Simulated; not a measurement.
Consider the formal exchange of groups at a B–S bond: `C=CB(S)Cl` + CH₄ → `C=CB(C)Cl` + H₂S.

Isolated molecules relaxed with PBE0-D4/def2-TZVP; ΔE leaves out vibrations. CCSD(T)/CBS is the MP2 limit (def2-TZVPP, def2-QZVPP) plus CCSD(T) − MP2 in def2-TZVPP, frozen cores. This one scheme is used for every species. Each species was taken in one conformer, which may not be the lowest.

```tsv
level	ΔE (kJ/mol)
HF/def2-QZVPP	65.5
HF/CBS(def2)	65.3
```

What does CCSD(T)/CBS give? (Estimate.)

The calculation gave: +75.8 kJ/mol. The listed levels differ from it by -10.3, -10.5 kJ/mol.

Largest T1 diagnostic among the species: 0.013.

From PBE to PBE0 (25 % exact exchange), in def2-TZVPP and without D4, ΔE moves by −3.4 kJ/mol. In def2-TZVPP, CCSD(T) changes the Hartree–Fock value by +9.2 kJ/mol (the triples alone add +3.6 kJ/mol) and MP2 changes it by +15.3 kJ/mol.

CCSD(T)/CBS has its own doubt, a few kJ/mol and more with outer-core shells, so smaller differences from it don't rank the levels.

Wall-clock times of runs on species here: CCSD(T)/def2-TZVPP single point (4 runs), 0.3 s to 1.8 min each. They ran on 2 to 4 threads of Arm Neoverse V1 or Arm Neoverse V2 (where recorded). Some shared hosts; development build.
